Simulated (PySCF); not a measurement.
PySCF input (M06-2X/def2-TZVPD):

```python
from pyscf import gto, scf, dft

mol = gto.M(
    atom='''
    C    -1.75773085   -0.10134345    0.05558461
    C    -0.74252211   -1.22251470    0.05791304
    C     0.56677545   -0.84964834    0.00782957
    C     1.06008694    0.49517278   -0.04619186
    N     1.44093606    1.59274886   -0.08962976
    H    -1.37583168    0.93737169    0.01383326
    H    -2.44356205   -0.23660060   -0.79067201
    H    -2.39151303   -0.18586039    0.94776521
    H     1.36469773   -1.59415053    0.00566966
    ''',
    basis='def2-tzvpd',
    charge=-1,
    spin=0,
    verbose=4,
)

mf = dft.RKS(mol, xc='m062x').density_fit(auxbasis='def2-universal-jkfit')
mf.grids.level = 4
mf.conv_tol = 1e-9
mf.max_cycle = 100
mf.max_memory = 1500
mf.kernel()
if not mf.converged:
    mf = mf.newton()
    mf.kernel(mf.make_rdm1())
mf.analyze()
```

Output from the last SCF cycle up to MO #107 (of 221):

```
Extra cycle  E= -209.514540630042  delta_E= -4.06e-11  |g|= 1.17e-05  |ddm|= 0.00039
converged SCF energy = -209.514540630042
**** SCF Summaries ****
Total Energy =                        -209.514540630041751
Nuclear Repulsion Energy =             133.476174404533054
One-electron Energy =                 -552.594353606599952
Two-electron Energy =                  209.603638572025147
Two-electron Coulomb Energy =          239.715260543189800
DFT Exchange-Correlation Energy =      -30.111621971164645
HOMO-LUMO gap [eV] =                     5.670004625734346
**** MO energy ****
MO #1   energy= -14.5644596842318  occ= 2
MO #2   energy= -10.396149274506   occ= 2
MO #3   energy= -10.3540037808443  occ= 2
MO #4   energy= -10.3539371842474  occ= 2
MO #5   energy= -10.3284376681906  occ= 2
MO #6   energy= -0.829976458305843 occ= 2
MO #7   energy= -0.692076541695656 occ= 2
MO #8   energy= -0.606761487834326 occ= 2
MO #9   energy= -0.45731586233078  occ= 2
MO #10  energy= -0.367678743203349 occ= 2
MO #11  energy= -0.313253338406607 occ= 2
MO #12  energy= -0.300971461539113 occ= 2
MO #13  energy= -0.269881098910558 occ= 2
MO #14  energy= -0.25342274303348  occ= 2
MO #15  energy= -0.241959900925611 occ= 2
MO #16  energy= -0.208003862512641 occ= 2
MO #17  energy= -0.11207008995887  occ= 2
MO #18  energy= -0.0511665891702719 occ= 2
MO #19  energy= 0.157202239288777  occ= 0
MO #20  energy= 0.167852633758618  occ= 0
MO #21  energy= 0.190328804684494  occ= 0
MO #22  energy= 0.200234098917505  occ= 0
MO #23  energy= 0.20634409762289   occ= 0
MO #24  energy= 0.234536161781058  occ= 0
MO #25  energy= 0.244839525813236  occ= 0
MO #26  energy= 0.259646940868678  occ= 0
MO #27  energy= 0.267887293400646  occ= 0
MO #28  energy= 0.285733489056847  occ= 0
MO #29  energy= 0.291656087811175  occ= 0
MO #30  energy= 0.298429988629238  occ= 0
MO #31  energy= 0.301587809726934  occ= 0
MO #32  energy= 0.319353969839483  occ= 0
MO #33  energy= 0.337853385276865  occ= 0
MO #34  energy= 0.350137375207717  occ= 0
MO #35  energy= 0.351200314816714  occ= 0
MO #36  energy= 0.356662942635864  occ= 0
MO #37  energy= 0.367674134273583  occ= 0
MO #38  energy= 0.389622484206226  occ= 0
MO #39  energy= 0.390968014590191  occ= 0
MO #40  energy= 0.414017840359742  occ= 0
MO #41  energy= 0.41566141893673   occ= 0
MO #42  energy= 0.424397898704688  occ= 0
MO #43  energy= 0.427263631156873  occ= 0
MO #44  energy= 0.436528366740725  occ= 0
MO #45  energy= 0.438049502325689  occ= 0
MO #46  energy= 0.457221273337321  occ= 0
MO #47  energy= 0.467967595486442  occ= 0
MO #48  energy= 0.471909914602447  occ= 0
MO #49  energy= 0.473587712291792  occ= 0
MO #50  energy= 0.481467272038471  occ= 0
MO #51  energy= 0.50304213783594   occ= 0
MO #52  energy= 0.511373263544868  occ= 0
MO #53  energy= 0.522139146680991  occ= 0
MO #54  energy= 0.527164394038824  occ= 0
MO #55  energy= 0.542660092580079  occ= 0
MO #56  energy= 0.550813249495044  occ= 0
MO #57  energy= 0.560406664186142  occ= 0
MO #58  energy= 0.566519116587618  occ= 0
MO #59  energy= 0.583355211627378  occ= 0
MO #60  energy= 0.586613832982367  occ= 0
MO #61  energy= 0.610497149913572  occ= 0
MO #62  energy= 0.61723238222458   occ= 0
MO #63  energy= 0.618557900205973  occ= 0
MO #64  energy= 0.623130527643751  occ= 0
MO #65  energy= 0.658718940704714  occ= 0
MO #66  energy= 0.661482834645387  occ= 0
MO #67  energy= 0.683020197138166  occ= 0
MO #68  energy= 0.685212254870649  occ= 0
MO #69  energy= 0.69378850090278   occ= 0
MO #70  energy= 0.702811792224814  occ= 0
MO #71  energy= 0.714840955991437  occ= 0
MO #72  energy= 0.72210372765541   occ= 0
MO #73  energy= 0.746836370275934  occ= 0
MO #74  energy= 0.756616151787717  occ= 0
MO #75  energy= 0.777269132153354  occ= 0
MO #76  energy= 0.785201298084081  occ= 0
MO #77  energy= 0.794494240547032  occ= 0
MO #78  energy= 0.806887039780041  occ= 0
MO #79  energy= 0.807374340461193  occ= 0
MO #80  energy= 0.833114341770295  occ= 0
MO #81  energy= 0.844747520383078  occ= 0
MO #82  energy= 0.85799906394517   occ= 0
MO #83  energy= 0.881126421476876  occ= 0
MO #84  energy= 0.885194175535375  occ= 0
MO #85  energy= 0.890065780355776  occ= 0
MO #86  energy= 0.903031587588255  occ= 0
MO #87  energy= 0.926203176423911  occ= 0
MO #88  energy= 0.944554282003447  occ= 0
MO #89  energy= 0.949116236385454  occ= 0
MO #90  energy= 0.955310228621742  occ= 0
MO #91  energy= 0.973665239595056  occ= 0
MO #92  energy= 0.993466659409168  occ= 0
MO #93  energy= 1.03200363038593   occ= 0
MO #94  energy= 1.04600846396101   occ= 0
MO #95  energy= 1.10172806044643   occ= 0
MO #96  energy= 1.12132119248596   occ= 0
MO #97  energy= 1.12496638488489   occ= 0
MO #98  energy= 1.1468291185165    occ= 0
MO #99  energy= 1.19300740891156   occ= 0
MO #100 energy= 1.19908544652178   occ= 0
MO #101 energy= 1.20779781948794   occ= 0
MO #102 energy= 1.30550189181326   occ= 0
MO #103 energy= 1.31533017371084   occ= 0
MO #104 energy= 1.35692138913256   occ= 0
MO #105 energy= 1.37670194218599   occ= 0
MO #106 energy= 1.40794337126985   occ= 0
MO #107 energy= 1.46856085401384   occ= 0
```
